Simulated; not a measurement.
# Cost against result

Saddle point of CH$_{5}$BS$_{2}$, singlet (CH₅BS₂ ([CH3][B]([SH])[SH]) → CH₃BS ([CH3][B][S]) + H₂S; bonds formed: S2–H4; bonds broken: B1–S2, S3–H4), PBE0-D4/def2-TZVP structure:

B1  (-0.364, -0.298, -0.166)
S2  (0.723, 0.756, -1.568)
S3  (-1.802, -0.731, -0.991)
H4  (-0.604, 0.325, -2.053)
C5  (0.306, -0.473, 1.224)
H6  (0.295, 1.968, -1.170)
H7  (1.257, -1.007, 1.138)
H8  (-0.344, -1.033, 1.899)
H9  (0.533, 0.492, 1.688)
(Å)

Barriers are electronic and count from the start structure reached by relaxing down the imaginary mode.

Computed with an electronic-structure code (basis: as named in each row); correlated methods freeze the cores. B3LYP uses VWN-RPA correlation. Extrapolation: Hartree–Fock as exp(−7.88 √X), correlation as X^−2.97.

Times are rough, for one single point on 4 threads of a shared host (Arm Neoverse V2).

The estimate by CCSD(T) at an estimated basis limit (MP2 extrapolated from triple and quadruple zeta, plus CCSD(T) − MP2 in triple zeta) is 184.4 kJ/mol.

| method | basis | time (s) | barrier (kJ/mol) | method less estimate |
| --- | --- | --- | --- | --- |
| HF | STO-3G | under 1 | 364.5 | 180.1 |
| PBE-D4 | STO-3G | under 1 | 219.5 | 35.0 |
| SPW92 | def2-SVP | under 1 | 148.7 | -35.7 |
| B3LYP-D4 | 6-31G | under 1 | 179.8 | -4.7 |
| PBE-D4 | def2-SVP | under 1 | 158.3 | -26.1 |
| PBE0-D4 | def2-SVP | under 1 | 177.7 | -6.8 |
| SPW92 | def2-TZVPP | under 1 | 150.1 | -34.3 |
| PBE-D4 | def2-TZVPP | 1 | 158.5 | -25.9 |
| BLYP-D4 | def2-TZVPP | 1 | 166.8 | -17.6 |
| CCSD(T) | def2-SVP | 1 | 194.0 | 9.6 |
| B3LYP-D4 | def2-TZVPP | 2 | 181.7 | -2.7 |
| BHLYP-D4 | def2-TZVPP | 2 | 204.2 | 19.8 |
| CAM-B3LYP-D4 | def2-TZVPP | 2 | 193.4 | 8.9 |
| PBE0-D4 | def2-TZVPP | 2 | 177.0 | -7.4 |
| RPA on PBE | def2-TZVPP | 3 | 184.3 | -0.1 |
| wB97M-V | def2-SVP | 3 | 187.0 | 2.6 |
| r2SCAN-D4 | def2-TZVPP | 3 | 172.7 | -11.7 |
| r2SCAN0-D4 | def2-TZVPP | 3 | 185.0 | 0.6 |
| B2PLYP | def2-TZVPP | 3 | 183.6 | -0.8 |
| PBE-QIDH | def2-TZVPP | 3 | 187.2 | 2.8 |
| wB97X-V | def2-TZVPP | 4 | 196.6 | 12.1 |
| B97M-V | def2-TZVPP | 6 | 184.6 | 0.2 |
| wB97M-V | def2-TZVPP | 6 | 188.3 | 3.9 |
| MP2 | def2-QZVPP | 11 | 179.1 | -5.3 |
| CCSD(T) | def2-TZVPP | 38 | 187.4 | 2.9 |

All methods are single points on the PBE0-D4 structures.

T1 diagnostic: at most 0.017.

Labels in which every atom is bracketed show which atoms are joined, not bond orders.
